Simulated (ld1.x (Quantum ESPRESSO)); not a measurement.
## Ra ultrasoft: all-electron and pseudo phase curves

- Element: radium
- Generator: ld1.x (Quantum ESPRESSO) 7.5
- Type: ultrasoft
- Functional: PBE
- Relativity: scalar-relativistic
- Frozen core: [Xe] 4f14 5d10
- Valence charge: 10
- Reference configuration: 6s2 6p6 6d0 7s2 7p0
- Partial waves: 6s (bound): rcut 2.15, rcutus 2.45 bohr; 7s (bound): rcut 2.15, rcutus 2.45 bohr; 6p (bound): rcut 2.80, rcutus 3.45 bohr; 7p (bound, empty): rcut 2.80, rcutus 3.45 bohr; 6d (bound, empty): rcut 3.80, rcutus 4.40 bohr; 6d channel at 0.75 Ry: rcut 3.80, rcutus 4.40 bohr
- Local potential: all-electron potential smoothed inside 3.05 bohr (lloc = -2)
- Core correction: a·sin(br)/r model core inside 1.85 bohr
- Augmentation charge: built from norm-conserving waves at rcut, not smoothed further

The phase is arctan(r·u′/u) with u = r·R(r), unwrapped; energies in Ry, scanned from -5 to 5 Ry. A pole is an energy at which the radial function vanishes at the test radius. The pseudo phase is shifted by a multiple of π to meet the all-electron one at the reference energy, and phase errors are pseudo minus all-electron; the curves can meet again beyond the range given. Levels narrower than the energy grid can be missing from the lists of poles. n/a: not evaluated, since a narrow level or a reset projector energy made the automatic matching unsafe.

```csv
channel,radius (bohr),reference energy (Ry),"poles, all-electron","poles, pseudo",unbroken range about the reference energy with phases within 0.05 rad,phase error 1 Ry above the reference energy (rad)
s,4.73,-0.24,"0.33, 3.14","0.61, 4.03",n/a,n/a
p,4.73,-0.07,"-1.20, 1.03, 4.12","-1.29, 1.90",not even at the reference energy,+0.172
d,4.73,-0.10,"0.17, 2.26","0.14, 0.20, 0.61",not even at the reference energy,-5.573
```

A Bessel basis up to 400 Ry misses an occupied level by 0.46 Ry, so cutoffs and ghosts were not judged. Its overlap operator is not positive definite in a basis up to 400 Ry (lowest eigenvalue d -42.40), so the file is unfit for use: the generalised eigenproblem breaks down once the basis is large enough, and its test numbers describe a broken file. The potential misses its own reference levels by up to 1.4 eV, so it is not fit for use.

Phases in the s channel:

| E (Ry) | all-electron | pseudo |
| --- | --- | --- |
| -5.00 | 1.472 | 4.613 |
| -4.48 | 1.466 | 4.607 |
| -3.96 | 1.458 | 4.599 |
| -3.44 | 1.449 | 4.590 |
| -2.92 | 1.436 | 4.577 |
| -2.40 | 1.423 | 1.420 |
| -1.88 | 1.396 | 1.392 |
| -1.36 | 1.351 | 1.355 |
| -0.84 | 1.236 | 1.245 |
| -0.32 | 0.083 | 0.528 |
| 0.20 | -1.511 | -1.392 |
| 0.72 | -1.692 | -1.597 |
| 1.24 | -1.966 | -1.714 |
| 1.76 | -4.120 | -1.974 |
| 2.28 | -4.575 | -4.037 |
| 2.80 | -4.674 | -4.545 |
| 3.32 | -4.730 | -4.647 |
| 3.84 | -4.783 | -4.698 |
| 4.36 | -4.872 | -4.736 |
| 4.88 | -5.311 | -4.776 |

The run behind this took 2.2 s of wall time on one thread (processor not recorded).
